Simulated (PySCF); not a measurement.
Electron correlation in In (indium, neutral)

[Kr] 4d10 5s1 5p1 5d1, one real determinant (an excited configuration). Calculation: PySCF 2.14, in x2c-TZVPPall with one added diffuse shell each of s, p, d, f type (9s7p5d3f, 76 functions); scalar relativity by spin-free X2C-1e. Frozen: [Ar] 3d10; 21 electrons correlated.

```
  level  correlation energy (mhartree)
   CCSD                        -306.72
    (T)                          -6.43
CCSD(T)                        -313.15
```

Diagnostics: T1 = 0.012, D1 = 0.0514, largest double amplitude 0.069.

The real determinant used has ⟨L²⟩ near 8 against 12 for a pure F term, so it mixes terms. The outer electron is Rydberg-like, and this basis confines it to a smaller radius and binds it less than a complete one would.

Cost of the coupled-cluster step: about 30 core-seconds, for 21 correlated electrons.

Iterations:

```
CC2 = 0
CCSD nocc = (np.int64(12), np.int64(9)), nmo = (62, 62)
frozen orbitals [[0, 1, 2, 3, 4, 5, 6, 7, 8, 9, 10, 11, 12, 13], [0, 1, 2, 3, 4, 5, 6, 7, 8, 9, 10, 11, 12, 13]]
max_cycle = 100
direct = 0
conv_tol = 1e-08
conv_tol_normt = 1e-06
diis_space = 8
diis_start_cycle = 0
Init t2, MP2 energy = -0.315485605001323
Init E_corr(UCCSD) = -0.315485605006331
cycle = 1  E_corr(UCCSD) = -0.297368206900395  dE = 0.0181173981  norm(t1,t2) = 0.0689522
cycle = 2  E_corr(UCCSD) = -0.306148936098397  dE = -0.0087807292  norm(t1,t2) = 0.0223572
cycle = 3  E_corr(UCCSD) = -0.305596236744433  dE = 0.000552699354  norm(t1,t2) = 0.0119532
cycle = 4  E_corr(UCCSD) = -0.306671445639345  dE = -0.00107520889  norm(t1,t2) = 0.00745273
cycle = 5  E_corr(UCCSD) = -0.306613832541809  dE = 5.76130975e-05  norm(t1,t2) = 0.00498922
cycle = 6  E_corr(UCCSD) = -0.306565206695131  dE = 4.86258467e-05  norm(t1,t2) = 0.00370367
cycle = 7  E_corr(UCCSD) = -0.306753536212187  dE = -0.000188329517  norm(t1,t2) = 0.00229898
cycle = 8  E_corr(UCCSD) = -0.306723985853773  dE = 2.95503584e-05  norm(t1,t2) = 0.000830666
cycle = 9  E_corr(UCCSD) = -0.306721339286465  dE = 2.64656731e-06  norm(t1,t2) = 0.000349129
cycle = 10  E_corr(UCCSD) = -0.306720481568053  dE = 8.57718412e-07  norm(t1,t2) = 0.000711252
cycle = 11  E_corr(UCCSD) = -0.3067251986338  dE = -4.71706575e-06  norm(t1,t2) = 8.52744e-05
cycle = 12  E_corr(UCCSD) = -0.306724834981182  dE = 3.63652618e-07  norm(t1,t2) = 1.8198e-05
cycle = 13  E_corr(UCCSD) = -0.306724566579274  dE = 2.68401908e-07  norm(t1,t2) = 4.60523e-06
cycle = 14  E_corr(UCCSD) = -0.306724462982922  dE = 1.03596352e-07  norm(t1,t2) = 1.66818e-06
cycle = 15  E_corr(UCCSD) = -0.306724443436124  dE = 1.95467977e-08  norm(t1,t2) = 6.62798e-07
cycle = 16  E_corr(UCCSD) = -0.306724456142976  dE = -1.27068515e-08  norm(t1,t2) = 3.49638e-07
cycle = 17  E_corr(UCCSD) = -0.306724457348558  dE = -1.20558269e-09  norm(t1,t2) = 3.14383e-07
UCCSD converged
E(UCCSD) = -5878.259927289277  E_corr = -0.3067244573485584
UCCSD(T) correction = -0.00643419666852896
```

The reference is one real determinant that mixes LS terms of this configuration.

This basis was not built for core-valence correlation, so the inner-shell part is incomplete.
